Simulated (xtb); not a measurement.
C3F5, charge +1, singlet, geometry from GFN2-xTB (a state made from the parent by changing its charge); GFN0-xTB (xtb).

xtb was given this input:
```
$ xtb mol.xyz --gfn 0 --chrg 1 --opt --json

# file mol.xyz
8

F      2.27479348    -0.59279848     0.42279714
C      1.22726971    -0.19312920    -0.16999650
F      1.40767272     0.15677021    -1.38368016
C     -0.02232710    -0.14359112     0.46533909
F     -0.08268116    -0.53174308     1.72323226
C     -1.21246828     0.28832084    -0.13849328
F     -1.27655701     0.68646746    -1.34901993
F     -2.31821091     0.31357021     0.48210449
```

What the program printed (banner, timings and long lists left out):

```
   ID    Z sym.   atoms
    1    9 F      1, 3, 5, 7, 8
    2    6 C      2, 4, 6

           -------------------------------------------------
          |                Calculation Setup                |
           -------------------------------------------------

           -------------------------------------------------
          |                 G F N 0 - x T B                 |
           -------------------------------------------------

          ...................................................
          :                      SETUP                      :
          :.................................................:
          :  # basis functions                  32          :
          :  # atomic orbitals                  32          :
          :  # shells                           16          :
          :  # electrons                        46          :
          :  electronic temp.          300.0000000     K    :
          :  accuracy                    1.0000000          :
          :  -> integral cutoff          0.2500000E+02      :
          :  -> integral neglect         0.1000000E-07      :
          ...................................................

         :::::::::::::::::::::::::::::::::::::::::::::::::::::
         ::                     SUMMARY                     ::
         :::::::::::::::::::::::::::::::::::::::::::::::::::::
         :: total energy             -23.802530399468 Eh    ::
         :: gradient norm              0.082154827100 Eh/a0 ::
         :: HOMO-LUMO gap              2.434953272846 eV    ::
         ::.................................................::
         :: H0 energy                -25.330899528824 Eh    ::
         :: repulsion energy           0.181389872117 Eh    ::
         :: electrostat energy         1.407612405834 Eh    ::
         :: -> Gsolv                   0.000000000000 Eh    ::
         ::    -> Gsasa                0.000000000000 Eh    ::
         ::    -> Gshift               0.000000000000 Eh    ::
         :: dispersion energy         -0.001916869389 Eh    ::
         :: short-range corr.         -0.058716279207 Eh    ::
         :: add. restraining           0.000000000000 Eh    ::
         :: total charge               1.000000000000 e     ::
         :::::::::::::::::::::::::::::::::::::::::::::::::::::

      -----------------------------------------------------------
     |                   =====================                   |
     |                        A N C O P T                        |
     |                   =====================                   |
     |               Approximate Normal Coordinate               |
     |                Rational Function Optimizer                |
      -----------------------------------------------------------
      -----------------------------------------------------------
     |                   =====================                   |
     |                        A N C O P T                        |
     |                   =====================                   |
     |               Approximate Normal Coordinate               |
     |                Rational Function Optimizer                |
      -----------------------------------------------------------

          ...................................................
          :                      SETUP                      :
          :.................................................:
          :   optimization level            normal          :
          :   max. optcycles                   200          :
          :   ANC micro-cycles                  20          :
          :   degrees of freedom                18          :
          :.................................................:
          :   RF solver                   davidson          :
          :   write xtbopt.log                true          :
          :   linear?                        false          :
          :   energy convergence         0.5000000E-05 Eh   :
          :   grad. convergence          0.1000000E-02 Eh/α :
          :   maxmium RF displ.          1.0000000          :
          :   Hlow (freq-cutoff)         0.1000000E-01      :
          :   Hmax (freq-cutoff)         5.0000000          :
          :   S6 in model hess.         20.0000000          :
          ...................................................

generating ANC from exact Hessian ...
Using Lindh-Hessian (1995)
 Shifting diagonal of input Hessian by    0.0000000000000000
 Lowest  eigenvalues of input Hessian
    0.000000    0.000000    0.000000    0.000000    0.000000    0.000000
    0.017536    0.020942    0.035702    0.061576    0.096781    0.129493
    0.165193    0.191220    0.230922    0.347560    0.476806    0.591391
 Highest eigenvalues
    1.061026    1.564234    1.993566    2.087213    2.279982    2.359289

........................................................................
.............................. CYCLE    1 ..............................
........................................................................
 * total energy  :   -23.8025304 Eh     change        0.0000000E+00 Eh
   gradient norm :     0.0821548 Eh/α   predicted     0.0000000E+00 (   0.00%)
   displ. norm   :     0.0637145 α      lambda       -0.3685437E-02
   maximum displ.:     0.0344582 α      in ANC's #15, #7, #10, ...

........................................................................
.............................. CYCLE    2 ..............................
........................................................................
 * total energy  :   -23.8051763 Eh     change       -0.2645918E-02 Eh
   gradient norm :     0.0352067 Eh/α   predicted    -0.1850198E-02 ( -30.07%)
   displ. norm   :     0.0866290 α      lambda       -0.1444247E-02
   maximum displ.:     0.0711624 α      in ANC's #3, #10, #15, ...

........................................................................
[...]
 * total energy  :   -23.8059588 Eh     change       -0.7824683E-03 Eh
 * total energy  :   -23.8060610 Eh     change       -0.1021802E-03 Eh
 * total energy  :   -23.8061531 Eh     change       -0.9209079E-04 Eh
 * total energy  :   -23.8061670 Eh     change       -0.1396838E-04 Eh
 * total energy  :   -23.8061854 Eh     change       -0.1833790E-04 Eh
 * total energy  :   -23.8061896 Eh     change       -0.4225908E-05 Eh
 * total energy  :   -23.8061906 Eh     change       -0.9658978E-06 Eh
   *** GEOMETRY OPTIMIZATION CONVERGED AFTER 9 ITERATIONS ***
[...]
          :.................................................:
          :  # basis functions                  32          :
          :  # atomic orbitals                  32          :
          :  # shells                           16          :
          :  # electrons                        46          :
          :  electronic temp.          300.0000000     K    :
          :  accuracy                    1.0000000          :
          :  -> integral cutoff          0.2500000E+02      :
          :  -> integral neglect         0.1000000E-07      :
          ...................................................

         :::::::::::::::::::::::::::::::::::::::::::::::::::::
         ::                     SUMMARY                     ::
         :::::::::::::::::::::::::::::::::::::::::::::::::::::
         :: total energy             -23.806190554864 Eh    ::
         :: gradient norm              0.000273728138 Eh/a0 ::
         :: HOMO-LUMO gap              2.484299181677 eV    ::
         ::.................................................::
         :: H0 energy                -25.335995859566 Eh    ::
         :: repulsion energy           0.183696505881 Eh    ::
         :: electrostat energy         1.408435907577 Eh    ::
         :: -> Gsolv                   0.000000000000 Eh    ::
         ::    -> Gsasa                0.000000000000 Eh    ::
         ::    -> Gshift               0.000000000000 Eh    ::
         :: dispersion energy         -0.001911092619 Eh    ::
         :: short-range corr.         -0.060416016137 Eh    ::
         :: add. restraining           0.000000000000 Eh    ::
         :: total charge               1.000000000000 e     ::
         :::::::::::::::::::::::::::::::::::::::::::::::::::::

           -------------------------------------------------
          |                Property Printout                |
           -------------------------------------------------

    * Orbital Energies and Occupations

         #    Occupation            Energy/Eh            Energy/eV
      -------------------------------------------------------------
         1        2.0000           -0.8368838             -22.7728
       ...           ...                  ...                  ...
        11        2.0000           -0.4873152             -13.2605
        12        2.0000           -0.4852128             -13.2033
        13        2.0000           -0.4769552             -12.9786
        14        2.0000           -0.4709722             -12.8158
        15        2.0000           -0.4560967             -12.4110
        16        2.0000           -0.4461207             -12.1396
        17        2.0000           -0.4413537             -12.0098
        18        2.0000           -0.4413262             -12.0091
        19        2.0000           -0.4394770             -11.9588
        20        2.0000           -0.4363523             -11.8738
        21        2.0000           -0.4361831             -11.8691
        22        2.0000           -0.4235176             -11.5245
        23        2.0000           -0.3955140             -10.7625 (HOMO)
        24                         -0.3042177              -8.2782 (LUMO)
        25                         -0.1672339              -4.5507
        26                         -0.0475199              -1.2931
        27                          0.0251477               0.6843
        28                          0.1034742               2.8157
        29                          0.1989780               5.4145
        30                          0.2795222               7.6062
        31                          0.4482920              12.1986
        32                          0.5672631              15.4360
      -------------------------------------------------------------
                  HL-Gap            0.0912963 Eh            2.4843 eV
             Fermi-level            0.0000000 Eh            0.0000 eV

     #   Z          covCN         q      C6AA      α(0)
     1   9 F        0.790    -0.123    10.521     3.736
     2   6 C        2.560     0.784    16.102     6.538
     3   9 F        0.790    -0.145    10.732     3.774
     4   6 C        2.754     0.049    28.396     8.698
     5   9 F        0.796    -0.080    10.118     3.664
     6   6 C        2.560     0.784    16.102     6.538
     7   9 F        0.790    -0.145    10.732     3.774
     8   9 F        0.790    -0.123    10.521     3.736

 Mol. C6AA /au·bohr⁶  :        855.835935
 Mol. C8AA /au·bohr⁸  :      18878.546326
 Mol. α(0) /au        :         40.458832

Wiberg/Mayer (AO) data.
largest (>0.10) Wiberg bond orders for each atom

 ---------------------------------------------------------------------------
     #   Z sym  total        # sym  WBO       # sym  WBO       # sym  WBO
 ---------------------------------------------------------------------------
     1   9 F    1.332 --     2 C    1.124
     2   6 C    3.774 --     4 C    1.359     3 F    1.125     1 F    1.124
     3   9 F    1.331 --     2 C    1.125
     4   6 C    3.833 --     2 C    1.359     6 C    1.359     5 F    0.905
     5   9 F    1.004 --     4 C    0.905
     6   6 C    3.774 --     4 C    1.359     7 F    1.125     8 F    1.124
     7   9 F    1.331 --     6 C    1.125
     8   9 F    1.332 --     6 C    1.124
 ---------------------------------------------------------------------------

Topologies differ in total number of bonds
Writing topology from bond orders to xtbtopo.mol

 dipole moment from electron density (au)
     X       Y       Z
   0.0407   0.2618  -0.8483  total (Debye):    2.259

optimized geometry written to: xtbopt.xyz

           -------------------------------------------------
          | TOTAL ENERGY              -23.806190554864 Eh   |
          | GRADIENT NORM               0.000273728138 Eh/α |
          | HOMO-LUMO GAP               2.484299181677 eV   |
           -------------------------------------------------

normal termination of xtb
```
